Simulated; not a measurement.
# Molecular dynamics of CH₆BFS

Input:

```yaml
crystal:
  periodic: [false, false, false]
  atoms:
    - { symbol: B, position_ang: [-0.101557, 0.229676, 0.230067] }
    - { symbol: H, position_ang: [-0.417205, -0.279318, 1.419118] }
    - { symbol: F, position_ang: [1.147237, -0.159422, -0.073778] }
    - { symbol: C, position_ang: [-1.310223, 0.053236, -0.77393] }
    - { symbol: H, position_ang: [-1.450879, -1.005484, -1.006774] }
    - { symbol: H, position_ang: [-2.251882, 0.437477, -0.377119] }
    - { symbol: H, position_ang: [-1.096325, 0.577618, -1.707882] }
    - { symbol: S, position_ang: [-0.037374, 2.23764, 0.912705] }
    - { symbol: H, position_ang: [1.245272, 2.224452, 1.285778] }
    - { symbol: H, position_ang: [-0.298863, 0.749324, 1.549213] }
basis:
  gaussian: { orbitals: def2-SVP }
hamiltonian:
  xc: hf
md:
  timestep: 0.5
  n_steps: 200
  ensemble: nve
  temperature: 100.0
  initial_velocities: maxwell_boltzmann
  seed: 4343
```

Launched with:

```bash
$ dft run input.yaml --threads 1 --pin off --max-ram 2048MiB --backend cpu --events-out ev --progress --plain --runs-dir out
```

It starts at the highest image of a converged band. Of that band: Neighbouring images differ by up to 1.8 eV, so the band resolves the path poorly. A vibrational analysis at the climbing image gives one clearly imaginary mode, 1417i cm⁻¹: a first-order saddle point.

Output, in part (one step line in 7, the closing report, with atoms numbered from 0):

```
md step     0: t =     0.00 fs  T =   100.0 K  F+E_penalty+E_count = -15313.33646374 eV  E_kin = 0.103408 eV  conserved = -15313.23305574 eV  (33 SCF iters)
md step     7: t =     3.50 fs  T =    48.9 K  F+E_penalty+E_count = -15313.28296245 eV  E_kin = 0.050561 eV  conserved = -15313.23240182 eV  (35 SCF iters)
md step    14: t =     7.00 fs  T =    60.1 K  F+E_penalty+E_count = -15313.29450177 eV  E_kin = 0.062112 eV  conserved = -15313.23239015 eV  (35 SCF iters)
md step    21: t =    10.50 fs  T =   212.0 K  F+E_penalty+E_count = -15313.45182328 eV  E_kin = 0.219204 eV  conserved = -15313.23261953 eV  (34 SCF iters)
md step    28: t =    14.00 fs  T =   463.3 K  F+E_penalty+E_count = -15313.71260872 eV  E_kin = 0.479047 eV  conserved = -15313.23356133 eV  (33 SCF iters)
md step    35: t =    17.50 fs  T =   853.1 K  F+E_penalty+E_count = -15314.11620902 eV  E_kin = 0.882141 eV  conserved = -15313.23406826 eV  (33 SCF iters)
md step    42: t =    21.00 fs  T =  1042.6 K  F+E_penalty+E_count = -15314.31110275 eV  E_kin = 1.078127 eV  conserved = -15313.23297609 eV  (34 SCF iters)
md step    49: t =    24.50 fs  T =  1285.1 K  F+E_penalty+E_count = -15314.56236475 eV  E_kin = 1.328921 eV  conserved = -15313.23344332 eV  (34 SCF iters)
md step    56: t =    28.00 fs  T =  1458.8 K  F+E_penalty+E_count = -15314.74043176 eV  E_kin = 1.508546 eV  conserved = -15313.23188555 eV  (35 SCF iters)
md step    63: t =    31.50 fs  T =  1558.4 K  F+E_penalty+E_count = -15314.84551524 eV  E_kin = 1.611461 eV  conserved = -15313.23405375 eV  (34 SCF iters)
md step    70: t =    35.00 fs  T =  1412.7 K  F+E_penalty+E_count = -15314.69321751 eV  E_kin = 1.460804 eV  conserved = -15313.23241304 eV  (34 SCF iters)
md step    77: t =    38.50 fs  T =  1623.9 K  F+E_penalty+E_count = -15314.91333362 eV  E_kin = 1.679264 eV  conserved = -15313.23407001 eV  (33 SCF iters)
md step    84: t =    42.00 fs  T =  1590.8 K  F+E_penalty+E_count = -15314.87861037 eV  E_kin = 1.645052 eV  conserved = -15313.23355841 eV  (34 SCF iters)
md step    91: t =    45.50 fs  T =  1410.2 K  F+E_penalty+E_count = -15314.69088165 eV  E_kin = 1.458291 eV  conserved = -15313.23259060 eV  (34 SCF iters)
md step    98: t =    49.00 fs  T =  1498.2 K  F+E_penalty+E_count = -15314.78251540 eV  E_kin = 1.549267 eV  conserved = -15313.23324858 eV  (34 SCF iters)
md step   105: t =    52.50 fs  T =  1523.6 K  F+E_penalty+E_count = -15314.80770231 eV  E_kin = 1.575542 eV  conserved = -15313.23216066 eV  (34 SCF iters)
md step   112: t =    56.00 fs  T =  1491.2 K  F+E_penalty+E_count = -15314.77575036 eV  E_kin = 1.541985 eV  conserved = -15313.23376497 eV  (33 SCF iters)
md step   119: t =    59.50 fs  T =  1352.5 K  F+E_penalty+E_count = -15314.63070626 eV  E_kin = 1.398587 eV  conserved = -15313.23211929 eV  (34 SCF iters)
md step   126: t =    63.00 fs  T =  1666.4 K  F+E_penalty+E_count = -15314.95749430 eV  E_kin = 1.723168 eV  conserved = -15313.23432652 eV  (34 SCF iters)
md step   133: t =    66.50 fs  T =  1713.0 K  F+E_penalty+E_count = -15315.00486449 eV  E_kin = 1.771349 eV  conserved = -15313.23351527 eV  (32 SCF iters)
md step   140: t =    70.00 fs  T =  1565.6 K  F+E_penalty+E_count = -15314.85145274 eV  E_kin = 1.618929 eV  conserved = -15313.23252419 eV  (35 SCF iters)
md step   147: t =    73.50 fs  T =  1664.2 K  F+E_penalty+E_count = -15314.95454868 eV  E_kin = 1.720887 eV  conserved = -15313.23366160 eV  (33 SCF iters)
md step   154: t =    77.00 fs  T =  1625.7 K  F+E_penalty+E_count = -15314.91275668 eV  E_kin = 1.681092 eV  conserved = -15313.23166514 eV  (32 SCF iters)
md step   161: t =    80.50 fs  T =  1631.9 K  F+E_penalty+E_count = -15314.92127126 eV  E_kin = 1.687491 eV  conserved = -15313.23378042 eV  (33 SCF iters)
md step   168: t =    84.00 fs  T =  1467.6 K  F+E_penalty+E_count = -15314.75001675 eV  E_kin = 1.517649 eV  conserved = -15313.23236742 eV  (34 SCF iters)
md step   175: t =    87.50 fs  T =  1566.7 K  F+E_penalty+E_count = -15314.85370219 eV  E_kin = 1.620141 eV  conserved = -15313.23356113 eV  (33 SCF iters)
md step   182: t =    91.00 fs  T =  1603.7 K  F+E_penalty+E_count = -15314.89244870 eV  E_kin = 1.658368 eV  conserved = -15313.23408041 eV  (32 SCF iters)
md step   189: t =    94.50 fs  T =  1488.0 K  F+E_penalty+E_count = -15314.77102507 eV  E_kin = 1.538664 eV  conserved = -15313.23236090 eV  (33 SCF iters)
md step   196: t =    98.00 fs  T =  1636.6 K  F+E_penalty+E_count = -15314.92651622 eV  E_kin = 1.692349 eV  conserved = -15313.23416719 eV  (32 SCF iters)
md step   200: t =   100.00 fs  T =  1571.6 K  F+E_penalty+E_count = -15314.85793854 eV  E_kin = 1.625149 eV  conserved = -15313.23278933 eV  (35 SCF iters)
Total energy: -15314.85793854 eV, -562.8106484577 hartree
Atom 0 at     0.014441    -1.178522    -0.689339 Å, force     1.535098    -1.231339     0.571737 eV/Å
Atom 1 at     0.202300    -2.364531    -0.827809 Å, force    -0.007910     0.050068    -0.120748 eV/Å
Atom 2 at     1.033049    -0.566107    -0.101422 Å, force    -0.527529     0.403815    -0.287523 eV/Å
Atom 3 at    -1.348674    -0.582547    -1.031863 Å, force    -0.383497     1.684942    -0.129846 eV/Å
Atom 4 at    -1.883192    -1.275800    -1.658790 Å, force    -0.510731    -0.160553    -0.160594 eV/Å
Atom 5 at    -1.845727    -0.478889    -0.057366 Å, force    -0.246488    -0.151259    -0.111838 eV/Å
Atom 6 at    -1.362380     0.431783    -1.484256 Å, force     0.153334    -0.604757     0.243864 eV/Å
Atom 7 at     0.045670     3.215547     1.364900 Å, force     1.616688     0.565791     0.001885 eV/Å
Atom 8 at     0.436517     2.905782     2.602141 Å, force     0.487985     0.155522    -0.035070 eV/Å
Atom 9 at    -1.092291     2.725500     1.660476 Å, force    -2.116951    -0.712231     0.028132 eV/Å
Dipole moment:    -0.389871    -0.095223     0.101585 e Å
```

The run went to its last step. The conserved energy stayed within 0.19 meV per atom of its start (net change 0.027 meV per atom), so the integration is sound. The kinetic energy rose, since the run started high on the potential surface and went downhill. It ends in pieces (CH4BF + H2S), so much of that is their flight and rotation, not heat. A run of 0.1 ps of so small a system gives no equilibrium averages. The orbitals stay closed-shell, which can raise the energy where a bond breaks towards radicals; this wasn't checked here.

Between its relaxed ends the band would form B1–S8, H2–H10 and break B1–H2, S8–H10. These pairs go: B1–S8 2.12 → 4.85 Å, H2–H10 1.04 → 5.81 Å, B1–H2 1.33 → 1.21 Å, S8–H10 1.64 → 1.27 Å. In the last frame they stand as before the step (other bonds may differ from the relaxed reactants and products). Also parted: B1–H10 1.43 → 4.69 Å. It ends as CH4BF + H2S. Pairs count as bonded within 1.25 times the sum of covalent radii (0.12 Å more for H–H).

Last frame:

```xyz
10
Properties=species:S:1:pos:R:3
B 0.014 -1.179 -0.689
H 0.202 -2.365 -0.828
F 1.033 -0.566 -0.101
C -1.349 -0.583 -1.032
H -1.883 -1.276 -1.659
H -1.846 -0.479 -0.057
H -1.362 0.432 -1.484
S 0.046 3.216 1.365
H 0.436 2.906 2.602
H -1.092 2.725 1.661
```

The run took 3.6 min on 1 thread of Arm Neoverse V2, on a shared host, peak memory 0.16 GiB.
